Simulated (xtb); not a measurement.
xtb input (GFN1-xTB):

```bash
xtb mol.xyz --gfn 1 --opt tight --chrg 0 --uhf 1
```
mol.xyz:
```
5

C      0.03434502    -0.57922268    -0.11175593
N     -1.15449918    -1.10532927     0.07153505
S      0.69612047     0.86592196    -0.00741171
H     -1.30630618    -2.09085571    -0.06953560
H     -1.95619727    -0.55125461     0.35791320
```

Output:

```
-----------------------------------------------------------
     |                   =====================                   |
     |                           x T B                           |
     |                   =====================                   |
     |                         S. Grimme                         |
     |          Mulliken Center for Theoretical Chemistry        |
     |                    University of Bonn                     |
      -----------------------------------------------------------

   xtb is free software: you can redistribute it and/or modify it under
   the terms of the GNU Lesser General Public License as published by
   the Free Software Foundation, either version 3 of the License, or
   (at your option) any later version.

   xtb is distributed in the hope that it will be useful,
   but WITHOUT ANY WARRANTY; without even the implied warranty of
   MERCHANTABILITY or FITNESS FOR A PARTICULAR PURPOSE.  See the
   GNU Lesser General Public License for more details.

   Cite this work as:
   * C. Bannwarth, E. Caldeweyher, S. Ehlert, A. Hansen, P. Pracht,
     J. Seibert, S. Spicher, S. Grimme, WIREs Comput. Mol. Sci., 2020, 11,
     e01493. DOI: 10.1002/wcms.1493

   for GFN2-xTB:
   * C. Bannwarth, S. Ehlert and S. Grimme., J. Chem. Theory Comput., 2019,
     15, 1652-1671. DOI: 10.1021/acs.jctc.8b01176
   for GFN1-xTB:
   * S. Grimme, C. Bannwarth, P. Shushkov, J. Chem. Theory Comput., 2017,
     13, 1989-2009. DOI: 10.1021/acs.jctc.7b00118
   for GFN0-xTB:
   * P. Pracht, E. Caldeweyher, S. Ehlert, S. Grimme, ChemRxiv, 2019, preprint.
     DOI: 10.26434/chemrxiv.8326202.v1
   for GFN-FF:
   * S. Spicher and S. Grimme, Angew. Chem. Int. Ed., 2020, 59, 15665-15673.
     DOI: 10.1002/anie.202004239

   for ALPB and GBSA implicit solvation:
   * S. Ehlert, M. Stahn, S. Spicher, S. Grimme, J. Chem. Theory Comput.,
     2021, 17, 4250-4261. DOI: 10.1021/acs.jctc.1c00471

   for ddCOSMO and CPCM-X implicit solvation:
   * M. Stahn, S. Ehlert, S. Grimme, J. Phys. Chem. A,
     2023, XX, XXXX-XXXX. DOI: 10.1021/acs.jpca.3c04382

   for DFT-D4:
   * E. Caldeweyher, C. Bannwarth and S. Grimme, J. Chem. Phys., 2017,
     147, 034112. DOI: 10.1063/1.4993215
   * E. Caldeweyher, S. Ehlert, A. Hansen, H. Neugebauer, S. Spicher,
     C. Bannwarth and S. Grimme, J. Chem. Phys., 2019, 150, 154122.
     DOI: 10.1063/1.5090222
   * E. Caldeweyher, J.-M. Mewes, S. Ehlert and S. Grimme, Phys. Chem. Chem. Phys.
     2020, 22, 8499-8512. DOI: 10.1039/D0CP00502A

   for sTDA-xTB:
   * S. Grimme and C. Bannwarth, J. Chem. Phys., 2016, 145, 054103.
     DOI: 10.1063/1.4959605

   in the mass-spec context:
   * V. Asgeirsson, C. Bauer and S. Grimme, Chem. Sci., 2017, 8, 4879.
[...]
         :: total energy              -9.993896667721 Eh    ::
         :: gradient norm              0.000338827760 Eh/a0 ::
         :: HOMO-LUMO gap              1.857049413966 eV    ::
         ::.................................................::
         :: SCC energy               -10.091994431392 Eh    ::
         :: -> electrostatic           0.015717088694 Eh    ::
         :: repulsion energy           0.099268460091 Eh    ::
         :: dispersion energy         -0.001170696419 Eh    ::
         :: halogen bond corr.         0.000000000000 Eh    ::
         :: add. restraining           0.000000000000 Eh    ::
         :: total charge              -0.000000000000 e     ::
         :::::::::::::::::::::::::::::::::::::::::::::::::::::

           -------------------------------------------------
          |                Property Printout                |
           -------------------------------------------------

    * Orbital Energies and Occupations

         #    Occupation            Energy/Eh            Energy/eV
      -------------------------------------------------------------
         1        2.0000           -0.8291585             -22.5626
         2        2.0000           -0.7909139             -21.5219
         3        2.0000           -0.6072613             -16.5244
         4        2.0000           -0.5965699             -16.2335
         5        2.0000           -0.5117507             -13.9254
         6        2.0000           -0.4967586             -13.5175
         7        2.0000           -0.4252474             -11.5716
         8        2.0000           -0.4031978             -10.9716
         9        1.0000           -0.3157099              -8.5909 (HOMO)
        10                         -0.2474646              -6.7339 (LUMO)
        11                         -0.1392360              -3.7888
        12                         -0.0949015              -2.5824
        13                         -0.0827492              -2.2517
        14                          0.0018441               0.0502
        15                          0.0019325               0.0526
        16                          0.0239082               0.6506
        17                          0.0553012               1.5048
        18                          0.2920334               7.9466
        19                          0.3641280               9.9084
        20                          0.4644261              12.6377
        21                          0.6801396              18.5075
      -------------------------------------------------------------
                  HL-Gap            0.0682453 Eh            1.8570 eV
             Fermi-level           -0.3205205 Eh           -8.7218 eV

  Mulliken/CM5 charges         n(s)   n(p)   n(d)
     1C     0.10497  0.19339   1.154  2.741  0.000
     2N    -0.36215 -0.81553   1.407  3.955  0.000
     3S    -0.17894 -0.19459   1.920  4.238  0.021
     4H     0.21211  0.40330   0.788  0.000  0.000
     5H     0.22402  0.41342   0.776  0.000  0.000

Wiberg/Mayer (AO) data.
largest (>0.10) Wiberg bond orders for each atom

 ---------------------------------------------------------------------------
     #   Z sym  total        # sym  WBO       # sym  WBO       # sym  WBO
 ---------------------------------------------------------------------------
Note: The following floating-point exceptions are signalling: IEEE_DENORMAL
normal termination of xtb
     1   6 C    3.428 --     3 S    2.028     2 N    1.345
     2   7 N    3.329 --     1 C    1.345     4 H    0.918     5 H    0.903
                             3 S    0.164
     3  16 S    2.236 --     1 C    2.028     2 N    0.164
     4   1 H    0.982 --     2 N    0.918
     5   1 H    0.959 --     2 N    0.903
 ---------------------------------------------------------------------------

Topologies differ in total number of bonds
Writing topology from bond orders to xtbtopo.mol

 dipole moment from electron density (au)
     X       Y       Z
  -1.2313  -0.7175   0.1589  total (Debye):    3.645

           -------------------------------------------------
          |                Geometry Summary                 |
           -------------------------------------------------

      molecular mass/u    :       60.0981080
   center of mass at/Å    :        0.0456339       0.0427052      -0.0030040
  moments of inertia/u·Å² :        0.4378102E+01   0.8467791E+02   0.8905601E+02
rotational constants/cm⁻¹ :        0.3850443E+01   0.1990795E+00   0.1892925E+00

 * 4 selected distances

     #   Z          #   Z                                           value/Å
     1   6 C        2   7 N                                       1.3211996
     1   6 C        3  16 S                                       1.5955020 (max)
     2   7 N        4   1 H                                       1.0043646 (min)
     2   7 N        5   1 H                                       1.0092880

 * 3 distinct bonds (by element types)

   Z      Z             #   av. dist./Å        max./Å        min./Å
   1 H    7 N           2     1.0068263     1.0092880     1.0043646
   6 C    7 N           1     1.3211996     1.3211996     1.3211996
   6 C   16 S           1     1.5955020     1.5955020     1.5955020

optimized geometry written to: xtbopt.xyz

           -------------------------------------------------
          | TOTAL ENERGY               -9.993896667721 Eh   |
          | GRADIENT NORM               0.000338827760 Eh/α |
          | HOMO-LUMO GAP               1.857049413966 eV   |
           -------------------------------------------------

------------------------------------------------------------------------
------------------------------------------------------------------------
 total:
 SCF:
 ANC optimizer:
```
